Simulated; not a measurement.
Species: No II. Configuration: [Rn] 5f12.25 6d1.75 7s1 (fractional occupations, a model configuration). Calculated with a radial shooting solver on a logarithmic mesh with Libxc functionals: scalar-relativistic Kohn-Sham, SCAN, spin-unpolarised, spherical densities, finite nucleus; meta-GGA in the generalised Kohn-Sham scheme; Fermi nuclear charge, rms radius 5.9 fm (estimated from 0.836 A^(1/3) + 0.57 fm).

Unscreened Slater integrals over Kohn-Sham orbitals (hartree).

| integral | value |
|---|---|
| F0(6d,6d) | 0.35878 |
| F2(6d,6d) | 0.18482 |
| F4(6d,6d) | 0.12084 |
| F0(6d,7s) | 0.31134 |
| G2(6d,7s) | 0.12393 |
| F0(6d,5f) | 0.45843 |
| F2(6d,5f) | 0.12872 |
| F4(6d,5f) | 0.063943 |
| G1(6d,5f) | 0.061320 |
| G3(6d,5f) | 0.047274 |
| G5(6d,5f) | 0.035959 |
| F0(6d,6p) | 0.43205 |
| F2(6d,6p) | 0.19481 |
| G1(6d,6p) | 0.20827 |
| G3(6d,6p) | 0.12941 |
| F0(7s,7s) | 0.28482 |
| F0(7s,5f) | 0.36385 |
| G3(7s,5f) | 0.018546 |
| F0(7s,6p) | 0.34873 |
| G1(7s,6p) | 0.038858 |
| F0(5f,5f) | 0.91667 |
| F2(5f,5f) | 0.45512 |
| F4(5f,5f) | 0.29791 |
| F6(5f,5f) | 0.21911 |
| F0(5f,6p) | 0.68520 |
| F2(5f,6p) | 0.28850 |
| G2(5f,6p) | 0.17448 |
| G4(5f,6p) | 0.13034 |
| F0(6p,6p) | 0.59353 |
| F2(6p,6p) | 0.32457 |

Derived for the open shells (J is the average intra-shell exchange parameter used in DFT+U). 5f: F4/F2 = 0.655, F6/F2 = 0.481, J = (286 F2 + 195 F4 + 250 F6)/6435 = 0.03777 hartree. 6d: Racah B = F2/49 - 5 F4/441 = 0.002402 hartree, C = 35 F4/441 = 0.009590 hartree, C/B = 3.99, F4/F2 = 0.654, J = (F2 + F4)/14 = 0.02183 hartree.

The run behind this took 0.15 s of wall time on one thread (processor not recorded).
